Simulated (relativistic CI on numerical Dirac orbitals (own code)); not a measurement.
**Ac XV: sensitivity of the levels to the model**

Base calculation: Dirac-Coulomb-Breit CI, orbitals from a KLI potential per configuration, model QED (radiative potential, 1s self-energy scaled to tabulated hydrogen-like ionisation energies), unscaled Slater integrals.

Configuration list (outside the closed core [Kr] 4d10): 4f14.5s2.5p6.5d7, 4f14.5s2.5p6.5d6.5f, 4f14.5s2.5p5.5d8, 4f14.5s2.5p6.5d6.6s, 4f14.5s2.5p4.5d9, 4f14.5s2.5p6.5d6.6p, 4f14.5s2.5p6.5d5.6s2, 4f14.5s2.5p6.5d6.5g, 4f14.5s.5p6.5d8, 4f14.5s2.5p6.5d5.5f.6s, 4f14.5s2.5p6.5d6.6d, 4f14.5s2.5p6.5d5.6p2, 4f14.5s2.5p6.5d6.7s, 4f14.5p6.5d9, 4f14.5s.5p5.5d9, 4f13.5s2.5p6.5d8. Levels of other configurations are missing.

Variants: (1) QED terms removed; (2) non-relativistic limit. Shifts of the energy above 4f14.5s2.5p6.5d7 4F_9/2, in cm⁻¹, for the lowest level and the first level of each name with at least 55 % of one term (blank where a level changes its place among those of its configuration and J or its character, or is not in the variant):

| Level | Base | Δ(1) | Δ(2) |
| --- | --- | --- | --- |
| 4f14.5s2.5p6.5d7 4F_9/2 | 0 | 0 | 0 |
| 4f14.5s2.5p6.5d7 4F_7/2 | 49812 | -130 | -49812 |
| 4f14.5s2.5p6.5d7 4P_5/2 | 65961 | -134 | -46321 |
| 4f14.5s2.5p6.5d7 2H_11/2 | 78688 | -126 | -45290 |
| 4f14.5s2.5p6.5d7 2G_7/2 | 84030 | -134 | -59565 |
| 4f14.5s2.5p6.5d7 2F_5/2 | 92999 | -117 |  |
| 4f14.5s2.5p6.5d7 2H_9/2 | 130021 | -256 | -96622 |
| 4f14.5s2.5p6.5d7 2F_7/2 | 135313 | -244 | -84108 |
| 4f14.5s2.5p6.5d6.6s 6D_7/2 | 597524 | -1732 |  |
| 4f14.5s2.5p6.5d6.6s 4H_13/2 | 621843 | -1727 |  |
| 4f14.5s2.5p6.5d6.6s 4P_1/2 | 652700 | -1725 |  |
| 4f14.5s2.5p6.5d6.6s 2I_13/2 | 687005 | -1851 |  |
| 4f14.5s2.5p6.5d6.6s 2I_11/2 | 692173 | -1846 |  |

At this charge energies of transitions that change n are usually good to better than 1 %, and those within a shell (Δn = 0) to a few per cent. Terms inside the open d or f shell come out 10 to 20 % too wide with unscaled integrals. Levels and lines within the n = 5 or 6 shells can be off by up to 10 % or somewhat more, and those that change n by about 2 %, since core polarisation is missing.

Ionisation energy from the two ground configurations alone: base 304.976 eV. The NIST ASD value (theoretical) is 305 eV.

LS names give the leading component of a level, which can be under half, so a name can repeat, a term be missing and a line seem to break the LS rules.

Time and hardware: 3 timed runs behind this took 1.4 to 1.8 s of wall time each, on one thread (processor not recorded).
